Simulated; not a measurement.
Values are calculated unless marked as measured or tabulated.
Species: Fr LIV. Configuration: [Ar] 3d10 4s2 4p4.

Code: a radial shooting solver on a logarithmic mesh with Libxc functionals. Model: scalar-relativistic Kohn-Sham, r2SCAN, spin-polarised, spherical densities, finite nucleus; open shells are filled with parallel spins first (spin-orbit coupling, left out, can overturn this in heavy ions); meta-GGA in the generalised Kohn-Sham scheme; Fermi nuclear charge, rms radius 5.6951 fm.

Energy parts (hartree):
part                       energy
total                 -22105.7535
kinetic                25735.4344
electron-nucleus      -51547.3113
Hartree                 4018.4540
exchange-correlation    -312.3306

Orbitals (lengths in bohr, moments of r in powers of bohr; <r^-3> diverges for s and p1/2; r(max) is where P^2 peaks):
orbital	occ.	eigenvalue (hartree)	<r^-3>	r(max)	<r^4>	<1/r>
1s up	1	-3835.042	-	0.008953	2.627e-07	111.3
1s down	1	-3834.887	-	0.008953	2.626e-07	111.3
2s up	1	-789.7551	-	0.05248	0.00003666	26.26
2s down	1	-789.7192	-	0.05248	0.00003665	26.26
2p up	3	-684.3746	37720	0.04422	0.00003167	22.54
2p down	3	-684.2793	37710	0.04423	0.00003167	22.53
3s up	1	-270.9787	-	0.1470	0.001215	9.885
3s down	1	-270.8978	-	0.1471	0.001214	9.881
3p up	3	-240.8928	9333	0.1480	0.001364	8.827
3p down	3	-240.7894	9328	0.1481	0.001361	8.825
3d up	5	-213.4859	1089	0.1205	0.001012	8.228
3d down	5	-213.3772	1090	0.1205	0.001009	8.228
4s up	1	-130.0312	-	0.3113	0.01721	4.796
4s down	1	-129.4765	-	0.3112	0.01724	4.797
4p up	3	-118.7432	3186	0.3236	0.02034	4.397
4p down	1	-118.1983	3185	0.3235	0.02040	4.396

The highest occupied level is 4p down at -3216.3 eV. The density falls to 0.001 e/bohr^3 at r = 0.83 bohr. The spin density at the nucleus is -2.05 e/bohr^3 (1s -99.00, 2s 44.81, 3s 66.99, 4s -14.85).

The run behind this took 0.15 s on one thread (processor not recorded).
